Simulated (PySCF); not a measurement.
**Finite-field polarisability of Hg⁺ (mercury, charge +1)**

[Xe] 4f14 5d10 6s1, 2S determinant. Computed with PySCF 2.14 in aug-cc-pVDZ-PP with ECP60MDF (5s5p4d2f, 54 functions), with a scalar-relativistic core potential. Frozen: 5s2 5p6. Energy changes in a uniform field (μhartree):

| axis | F (au) | HF | MP2 | CCSD | CCSD(T) |
| --- | --- | --- | --- | --- | --- |
| x | 0.0028 | -96.823 | -72.702 | -82.220 | -81.516 |
| x | 0.0056 | -387.265 | -290.907 | -328.891 | -326.080 |

Question: Derive α along x at CCSD(T) from the two fields.

Answer: With ΔE = −αF²/2 − γF⁴/24, α = −(16 ΔE(F) − ΔE(2F))/(6F²) = 20.79 bohr³.

Question: And the mean polarisability at each level?

Answer: HF 24.70, MP2 18.54, CCSD 20.97, CCSD(T) 20.79 bohr³.

A double-zeta set is small for polarisabilities.
